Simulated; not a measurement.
Consider the substitution at a C–F bond: `C=C(F)[Te]C` + NH₃ → `C=C(N)[Te]C` + H–F.

Gas-phase electronic energies from the program, PBE0-D4/def2-TZVP geometries. CBS: MP2 limit from def2 TZ/QZ plus the TZ coupled-cluster correction, frozen cores. This one scheme is used for every species. Elements past krypton have def2 core potentials. For Te outer-core shells are correlated without core-valence functions, which leaves a few kJ/mol of doubt a bond. One conformer a species, not always the lowest.

```json
{"species": "`C=C(F)[Te]C`", "CCSD(T)/CBS(def2) energy (Eh)": "-484.64503"}
{"species": "NH₃", "CCSD(T)/CBS(def2) energy (Eh)": "-56.50880"}
{"species": "`C=C(N)[Te]C`", "CCSD(T)/CBS(def2) energy (Eh)": "-440.77169"}
{"species": "H–F", "CCSD(T)/CBS(def2) energy (Eh)": "-100.39570"}
```

Task: Work out ΔE.

Result: ΔE = (-440.77169) + (-100.39570) − (-484.64503) − (-56.50880) = -0.01356 Eh = -0.37 eV.

Largest T1 diagnostic among the species: 0.012.

In def2-TZVPP, CCSD(T) changes the Hartree–Fock value by −0.18 eV (the triples alone add −0.02 eV) and MP2 changes it by −0.31 eV. The D4 term adds −0.09 eV with B3LYP and −0.05 eV with PBE0; it sums over pairs of atoms, weighted by their polarisabilities, and B3LYP, whose exchange is more repulsive, gets the larger term.

B3LYP here is the variant with VWN-RPA as its local correlation; programs differ in this.

Wall-clock times of runs on species here (2 to 12 atoms): PBE0-D4/def2-TZVPP single point (4 runs), 0.15 to 17 s each; CCSD(T)/def2-TZVPP single point (4 runs), 0.25 s to 14 min each. They ran on 2 to 4 threads of various AMD EPYC and Arm Neoverse processors (where recorded). Some hosts were shared with other jobs. The program was a development build.
